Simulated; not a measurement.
Steps of a relaxation of CH8B2SSi, SMILES `BS[SiH2]BC` with RKS PBE0-D4/def2-TZVP.

```sh
$ dft run in.yaml --threads 4 --pin off --events-out ev --progress --plain --max-ram 10444MiB
```

```yaml
crystal:
  periodic: [false, false, false]
  atoms:
    - {symbol: B, position_ang: [-2.145681, 0.938449, 0.363308]}
    - {symbol: S, position_ang: [-2.121288, -0.784195, -0.105183]}
    - {symbol: Si, position_ang: [-0.278599, -0.894755, -1.344794]}
    - {symbol: B, position_ang: [0.979064, -0.883608, 0.221912]}
    - {symbol: C, position_ang: [1.681746, 0.392123, 0.778367]}
    - {symbol: H, position_ang: [-3.068990, 1.282547, 1.071897]}
    - {symbol: H, position_ang: [-1.298864, 1.721457, -0.017871]}
    - {symbol: H, position_ang: [-0.403689, -2.175202, -2.123650]}
    - {symbol: H, position_ang: [-0.283323, 0.268031, -2.300524]}
    - {symbol: H, position_ang: [1.131428, -1.954737, 0.787428]}
    - {symbol: H, position_ang: [1.780057, 0.414585, 1.883696]}
    - {symbol: H, position_ang: [2.730838, 0.273719, 0.398561]}
    - {symbol: H, position_ang: [1.317502, 1.366987, 0.401652]}
basis:
  gaussian: {orbitals: def2-TZVP}
hamiltonian: {xc: pbe0, dispersion: d4}
relax: {f_tol: 0.005, max_steps: 150}
```

Positions (Å) and forces (eV/Å) along the path, 12 of 18 steps:

```xyz
13
step=1 energy=-21224.4487 eV
B    -2.146    0.938    0.363   -0.028    0.103    0.006
S    -2.121   -0.784   -0.105    0.346    0.267   -0.190
Si   -0.279   -0.895   -1.345   -0.392    0.046    0.047
B     0.979   -0.884    0.222    0.114   -0.183    0.147
C     1.682    0.392    0.778    0.268    0.149    0.109
H    -3.069    1.283    1.072    0.382   -0.112   -0.267
H    -1.299    1.721   -0.018   -0.335   -0.311    0.159
H    -0.404   -2.175   -2.124    0.048    0.261    0.166
H    -0.283    0.268   -2.301    0.023   -0.249    0.216
H     1.131   -1.955    0.787   -0.058    0.420   -0.192
H     1.780    0.415    1.884   -0.073    0.007   -0.558
H     2.731    0.274    0.399   -0.461    0.078    0.160
H     1.318    1.367    0.402    0.167   -0.478    0.197
13
step=3 energy=-21224.4966 eV
B    -2.130    0.924    0.366   -0.135   -0.008   -0.232
S    -2.139   -0.776   -0.143   -0.045   -0.015    0.087
Si   -0.306   -0.885   -1.316    0.018    0.042    0.029
B     0.971   -0.877    0.226    0.063   -0.010   -0.051
C     1.687    0.385    0.771   -0.020    0.000   -0.018
H    -3.040    1.282    1.047    0.024   -0.019    0.086
H    -1.303    1.689   -0.025    0.090    0.004    0.069
H    -0.384   -2.146   -2.096   -0.019   -0.023   -0.003
H    -0.288    0.265   -2.254    0.021    0.027   -0.029
H     1.134   -1.927    0.780   -0.012   -0.028    0.032
H     1.786    0.406    1.858    0.011   -0.005    0.055
H     2.717    0.281    0.389    0.024   -0.011   -0.011
H     1.318    1.344    0.411   -0.020    0.045   -0.017
13
step=4 energy=-21224.5001 eV
B    -2.155    0.922    0.349   -0.091    0.022   -0.126
S    -2.156   -0.780   -0.146   -0.005   -0.027    0.028
Si   -0.312   -0.878   -1.306    0.001    0.021    0.015
B     0.971   -0.871    0.233    0.058   -0.001   -0.012
C     1.702    0.384    0.774   -0.036   -0.018   -0.017
H    -3.061    1.279    1.036    0.011   -0.008    0.048
H    -1.320    1.685   -0.032    0.059   -0.003    0.047
H    -0.378   -2.139   -2.089   -0.016   -0.014    0.004
H    -0.287    0.272   -2.246    0.006    0.022   -0.016
H     1.130   -1.922    0.789   -0.013   -0.020    0.016
H     1.827    0.392    1.858   -0.002    0.011    0.045
H     2.722    0.271    0.368    0.048   -0.006   -0.026
H     1.337    1.350    0.427   -0.021    0.023   -0.007
13
step=8 energy=-21224.5033 eV
B    -2.186    0.932    0.328    0.008   -0.007   -0.002
S    -2.183   -0.768   -0.169    0.007   -0.007   -0.003
Si   -0.312   -0.876   -1.284    0.000   -0.014    0.004
B     0.988   -0.889    0.246   -0.018    0.009    0.003
C     1.713    0.375    0.771    0.020   -0.002    0.010
H    -3.102    1.287    1.003   -0.012    0.019    0.002
H    -1.320    1.685   -0.003   -0.003   -0.003    0.010
H    -0.390   -2.133   -2.074    0.002   -0.004   -0.005
H    -0.255    0.279   -2.219    0.000    0.008   -0.005
H     1.155   -1.941    0.800    0.006    0.006    0.000
H     1.885    0.385    1.850   -0.007   -0.006    0.001
H     2.718    0.295    0.318    0.010   -0.006   -0.009
H     1.309    1.335    0.446   -0.012    0.007   -0.004
13
step=9 energy=-21224.5033 eV
B    -2.195    0.927    0.332    0.027   -0.029   -0.029
S    -2.188   -0.771   -0.173   -0.019   -0.012   -0.009
Si   -0.314   -0.874   -1.282    0.018   -0.003    0.015
B     0.985   -0.885    0.250   -0.009    0.003   -0.017
C     1.721    0.377    0.766    0.029   -0.014    0.029
H    -3.125    1.288    0.980   -0.053    0.017    0.046
H    -1.316    1.675    0.030    0.030    0.024   -0.012
H    -0.387   -2.130   -2.074    0.000   -0.005   -0.001
H    -0.255    0.282   -2.216   -0.003    0.003   -0.003
H     1.148   -1.935    0.808    0.001    0.010    0.001
H     1.894    0.389    1.845   -0.006   -0.001   -0.003
H     2.724    0.283    0.313    0.008   -0.007   -0.008
H     1.327    1.338    0.436   -0.022    0.013   -0.009
13
step=10 energy=-21224.5036 eV
B    -2.197    0.928    0.329    0.017   -0.006   -0.010
S    -2.193   -0.769   -0.178   -0.003   -0.008   -0.005
Si   -0.314   -0.874   -1.280   -0.001   -0.001    0.002
B     0.986   -0.886    0.251   -0.009    0.001   -0.003
C     1.723    0.376    0.768    0.026   -0.001    0.016
H    -3.125    1.288    0.984   -0.022    0.008    0.016
H    -1.319    1.677    0.024    0.008    0.006   -0.001
H    -0.387   -2.130   -2.072    0.004   -0.001    0.000
H    -0.253    0.282   -2.214    0.000   -0.001    0.000
H     1.151   -1.936    0.808    0.001    0.007   -0.001
H     1.900    0.386    1.846   -0.004   -0.001   -0.015
H     2.725    0.285    0.309   -0.011   -0.001    0.003
H     1.324    1.337    0.441   -0.005   -0.001   -0.002
13
step=11 energy=-21224.5037 eV
B    -2.199    0.928    0.329    0.008    0.003    0.000
S    -2.197   -0.768   -0.183    0.003   -0.006   -0.006
Si   -0.315   -0.873   -1.279   -0.005    0.000   -0.001
B     0.985   -0.884    0.252   -0.001    0.002    0.001
C     1.725    0.376    0.767    0.015    0.002    0.009
H    -3.129    1.288    0.983   -0.007    0.002    0.004
H    -1.317    1.675    0.029    0.001    0.000    0.001
H    -0.385   -2.130   -2.071    0.002    0.000    0.001
H    -0.253    0.282   -2.214    0.000   -0.002    0.001
H     1.150   -1.934    0.811   -0.002    0.003   -0.001
H     1.905    0.386    1.845   -0.003    0.000   -0.013
H     2.725    0.284    0.305   -0.011    0.001    0.003
H     1.325    1.338    0.442    0.000   -0.005    0.001
13
step=13 energy=-21224.5037 eV rejected
B    -2.203    0.921    0.331   -0.001    0.006    0.035
S    -2.211   -0.768   -0.203    0.003    0.002   -0.007
Si   -0.317   -0.871   -1.280   -0.008    0.004   -0.008
B     0.977   -0.875    0.255    0.011    0.010    0.020
C     1.731    0.379    0.764   -0.021   -0.012   -0.017
H    -3.137    1.283    0.981    0.013   -0.009   -0.021
H    -1.308    1.663    0.057   -0.008   -0.003   -0.010
H    -0.372   -2.131   -2.068   -0.005    0.003    0.003
H    -0.254    0.280   -2.220    0.002    0.000   -0.002
H     1.132   -1.922    0.821   -0.004   -0.008   -0.002
H     1.912    0.390    1.840    0.003    0.006    0.014
H     2.729    0.272    0.300    0.011    0.005   -0.004
H     1.343    1.344    0.434    0.003   -0.001   -0.001
13
step=15 energy=-21224.5038 eV
B    -2.199    0.922    0.334   -0.003    0.002    0.007
S    -2.206   -0.768   -0.199    0.001    0.001   -0.002
Si   -0.316   -0.871   -1.282   -0.003   -0.001   -0.002
B     0.977   -0.877    0.255    0.005    0.005    0.006
C     1.728    0.379    0.764   -0.007   -0.008   -0.005
H    -3.132    1.282    0.984    0.003   -0.003   -0.004
H    -1.309    1.665    0.052    0.001    0.000   -0.002
H    -0.376   -2.131   -2.069   -0.001    0.001    0.000
H    -0.251    0.280   -2.221    0.000    0.001   -0.001
H     1.132   -1.924    0.820   -0.003   -0.002    0.000
H     1.907    0.392    1.841    0.001    0.003    0.006
H     2.727    0.274    0.303    0.005    0.002   -0.003
H     1.339    1.343    0.433    0.000    0.001   -0.001
13
step=16 energy=-21224.5038 eV
B    -2.198    0.920    0.336    0.000   -0.002    0.003
S    -2.207   -0.768   -0.204   -0.001    0.003    0.001
Si   -0.316   -0.871   -1.283    0.001   -0.002   -0.001
B     0.975   -0.875    0.255    0.001    0.003    0.004
C     1.728    0.380    0.763   -0.006   -0.008   -0.004
H    -3.131    1.279    0.987    0.000   -0.001   -0.002
H    -1.306    1.663    0.058    0.001    0.000   -0.001
H    -0.374   -2.132   -2.070   -0.001    0.000   -0.001
H    -0.250    0.279   -2.224    0.000    0.002   -0.001
H     1.126   -1.922    0.823   -0.001    0.000    0.000
H     1.905    0.396    1.840    0.002    0.002    0.007
H     2.728    0.271    0.304    0.006    0.001   -0.003
H     1.342    1.344    0.428   -0.002    0.002   -0.002
13
step=17 energy=-21224.5038 eV
B    -2.198    0.919    0.338    0.001   -0.004   -0.001
S    -2.208   -0.768   -0.206   -0.002    0.004    0.002
Si   -0.316   -0.870   -1.284    0.002   -0.001    0.000
B     0.974   -0.875    0.256   -0.001    0.000    0.001
C     1.728    0.381    0.762   -0.003   -0.005   -0.002
H    -3.131    1.278    0.988   -0.001    0.000    0.000
H    -1.304    1.662    0.061    0.000    0.000    0.000
H    -0.374   -2.131   -2.070    0.000    0.000   -0.001
H    -0.249    0.279   -2.225    0.000    0.001    0.000
H     1.122   -1.921    0.825    0.000    0.001    0.000
H     1.904    0.398    1.840    0.001    0.001    0.004
H     2.728    0.270    0.304    0.003    0.001   -0.001
H     1.343    1.344    0.425   -0.001    0.001   -0.001
13
step=18 energy=-21224.5038 eV
B    -2.198    0.919    0.338    0.002   -0.004   -0.002
S    -2.208   -0.768   -0.206   -0.002    0.003    0.002
Si   -0.315   -0.870   -1.284    0.002    0.000    0.000
B     0.974   -0.875    0.256   -0.001   -0.001    0.000
C     1.728    0.381    0.762    0.000   -0.003    0.000
H    -3.131    1.277    0.988   -0.002    0.000    0.001
H    -1.304    1.661    0.062    0.000    0.000    0.000
H    -0.374   -2.131   -2.071    0.000    0.000    0.000
H    -0.249    0.280   -2.224    0.000    0.001    0.000
H     1.122   -1.921    0.826    0.000    0.002    0.000
H     1.904    0.399    1.840    0.001    0.001    0.000
H     2.728    0.270    0.304    0.000    0.001    0.000
H     1.343    1.344    0.424    0.000    0.001   -0.001
```

It took 120 s on 4 threads of an Arm Neoverse N1 on a shared host, with 0.62 GiB of host memory at the peak.
